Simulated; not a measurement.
[W(PH2)(CO)5]- (C₅H₂O₅PW⁻). The state is a singlet with charge -1. Geometry PBE-D4/def2-SVP; atoms count from 1.

```tsv
atom	x (Å)	y (Å)	z (Å)
W1	0.186	-0.302	0.167
P2	-1.099	1.104	-1.748
H3	-2.200	1.617	-0.957
H4	-0.393	2.364	-1.621
C5	1.134	-1.305	1.615
O6	1.690	-1.880	2.481
C7	-1.672	-0.985	0.713
O8	-2.748	-1.352	0.990
C9	1.911	0.512	-0.593
O10	2.870	0.997	-1.059
C11	-0.121	1.402	1.276
O12	-0.324	2.395	1.860
C13	0.346	-1.851	-1.170
O14	0.422	-2.717	-1.954
```

In the def2 sets W takes a core potential; there is no spin–orbit coupling.

Question: Estimate the Mulliken populations from the PBE0/def2-TZVPD orbitals of the program.

Answer: 
```tsv
atom	charge (e)	d electrons
W1	0.38	4.49
P2	-0.37	–
H3	0.07	–
H4	0.07	–
C5	0.12	–
O6	-0.43	–
C7	0.14	–
O8	-0.37	–
C9	0.14	–
O10	-0.37	–
C11	0.26	–
O12	-0.38	–
C13	0.12	–
O14	-0.37	–
```
Mulliken values depend strongly on the basis. With diffuse functions, as here, like atoms can get unlike values, and bond orders can come out too low or too high.

Question: And the Mayer bond orders between heavy atoms (over 0.3)?

Answer: W1–P2 0.97 (2.70 Å); W1–C5 1.06 (2.00 Å); W1–C7 0.83 (2.05 Å); W1–C9 0.83 (2.05 Å); W1–C11 0.84 (2.06 Å); W1–C13 0.79 (2.05 Å); C5–O6 2.00 (1.18 Å); C7–O8 2.08 (1.17 Å); C9–O10 2.08 (1.17 Å); C11–O12 2.09 (1.17 Å); C13–O14 2.07 (1.17 Å).
